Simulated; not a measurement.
Pm, 61 electrons, occupied as [Kr] 4d10 4f5 5s2 5p4 6s2 5f2 (not the ground configuration). Calculated with a radial shooting solver on a logarithmic mesh with Libxc functionals: scalar-relativistic Kohn-Sham, r2SCAN, spin-polarised, spherical densities, finite nucleus; open shells are filled with parallel spins first (spin-orbit coupling, left out, can overturn this in heavy ions); meta-GGA in the generalised Kohn-Sham scheme; Fermi nuclear charge, rms radius 4.962 fm.

Unscreened Slater integrals over Kohn-Sham orbitals (hartree). They are taken over the spin-up orbitals.

integral,value
"F0(5f,5f)",0.093515
"F2(5f,5f)",0.045999
"F4(5f,5f)",0.029258
"F6(5f,5f)",0.021170
"F0(5f,6s)",0.12350
"G3(5f,6s)",0.016062
"F0(5f,4f)",0.12806
"F2(5f,4f)",0.0059961
"F4(5f,4f)",0.0017378
"F6(5f,4f)",0.0010113
"G0(5f,4f)",0.0017326
"G2(5f,4f)",0.0015819
"G4(5f,4f)",0.0011066
"G6(5f,4f)",0.00082433
"F0(5f,5p)",0.12685
"F2(5f,5p)",0.011371
"G2(5f,5p)",0.0014444
"G4(5f,5p)",0.0010613
"F0(6s,6s)",0.26394
"F0(6s,4f)",0.34021
"G3(6s,4f)",0.015899
"F0(6s,5p)",0.32301
"G1(6s,5p)",0.026639
"F0(4f,4f)",0.96823
"F2(4f,4f)",0.45219
"F4(4f,4f)",0.28202
"F6(4f,4f)",0.20240
"F0(4f,5p)",0.66164
"F2(4f,5p)",0.24566
"G2(4f,5p)",0.13889
"G4(4f,5p)",0.10613
"F0(5p,5p)",0.56335
"F2(5p,5p)",0.30582

Derived for the open shells (J is the average intra-shell exchange parameter used in DFT+U). 4f: F4/F2 = 0.624, F6/F2 = 0.448, J = (286 F2 + 195 F4 + 250 F6)/6435 = 0.03651 hartree. 5p: J = F2/5 = 0.06116 hartree. 5f: F4/F2 = 0.636, F6/F2 = 0.460, J = (286 F2 + 195 F4 + 250 F6)/6435 = 0.003753 hartree.

The calculation behind this needed 0.32 s of wall time on one thread (processor not recorded).
